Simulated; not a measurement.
Reaction (isomerisation): `C=C=[C](F)[SnH3]` → `C#[C][SnH]([CH3])[F]`

Program: an electronic-structure code. Geometries: PBE0-D4/def2-TZVP. ΔE: electronic, gas phase. CCSD(T)/CBS is the MP2 limit (def2-TZVPP, def2-QZVPP) plus CCSD(T) − MP2 in def2-TZVPP, frozen cores. Functionals use def2-TZVPP. Elements past krypton have def2 core potentials. For Sn outer-core shells are correlated without core-valence functions, which leaves a few kJ/mol of doubt a bond.

| level | ΔE (eV) | difference from CCSD(T)/CBS |
| --- | --- | --- |
| PBE-D4 | -1.63 | 0.60 |
| PBE0-D4 | -1.75 | 0.48 |
| ωB97X-V | -1.94 | 0.29 |
| ωB97M-V | -1.95 | 0.28 |
| B2PLYP | -2.05 | 0.18 |
| PBE | -1.64 | 0.59 |
| r2SCAN | -1.81 | 0.42 |
| PBE0 | -1.75 | 0.48 |
| HF/def2-TZVPP | -2.15 | 0.08 |
| SCS-MP2/def2-TZVPP | -2.30 | -0.07 |
| CCSD/def2-TZVPP | -2.11 | 0.12 |
| CCSD(T)/def2-TZVPP | -2.08 | 0.15 |
| MP2/def2-QZVPP | -2.44 | -0.21 |
| SCS-MP2/def2-QZVPP | -2.40 | -0.17 |
| HF/CBS(def2) | -2.19 | 0.04 |
| MP2/CBS(def2) | -2.49 | -0.26 |
| CCSD(T)/CBS | -2.23 | 0 |

Largest T1 diagnostic among the species: 0.014.

From PBE to PBE0 (25 % exact exchange), in def2-TZVPP and without D4, ΔE moves by −0.12 eV.

CCSD(T)/CBS has its own doubt, a few kJ/mol and more with outer-core shells, so smaller differences from it don't rank the levels.

Wall-clock times of runs on species here (10 atoms): PBE-D4/def2-TZVPP single point (2 runs), 1.1 to 2 s each; wB97M-V/def2-TZVPP single point (2 runs), 4 to 8 s each; MP2/def2-QZVPP single point (2 runs), 9 to 16 s each; PBE0-D4/def2-TZVP vibrational analysis, 2.1 min. They ran on 4 threads of AMD EPYC 9R45 (where recorded). Some hosts were shared, and the program was a development build.
